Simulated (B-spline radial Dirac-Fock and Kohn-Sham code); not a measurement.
ΔSCF core binding energies without Breit or QED terms, calculated with a radial finite-basis atomic code.

A sound run for the free uranium atom, [Rn] 5f3 6d1 7s2: The ground state converged in 12 iterations, with total energy -28052.19726 Ha, virial ratio 1.81829 and highest orbital energy -4.99 eV. ΔSCF binding energies: K (1s) 116333.8 eV, L3 (2p3/2) 17230.7 eV, M5 (3d5/2) 3565.2 eV.

A second run, with one unsound setting: The ground state had not converged after 5 iterations, with total energy -28052.19150 Ha, virial ratio 1.81820 and highest orbital energy -4.91 eV. ΔSCF binding energies: K (1s) 116333.7 eV, L3 (2p3/2) 17230.6 eV, M5 (3d5/2) 3565.2 eV (not all states converged, so these are not final).

```
iter   energy (Ha)        error
   1   -28046.20021775  3.65e+00
   2   -28050.26008494  2.77e-01
   3   -28051.96549501  8.49e-02
   4   -28052.15919570  3.33e-02
   5   -28052.19149873  1.20e-02
```

Problem. Which fault fits the second run best?
A. nuclear radius in wrong units
B. spline order too low
C. too few iterations
D. too few quadrature points

Solution. C. The input had maxit = 5: maxit ends the run before self-consistency.
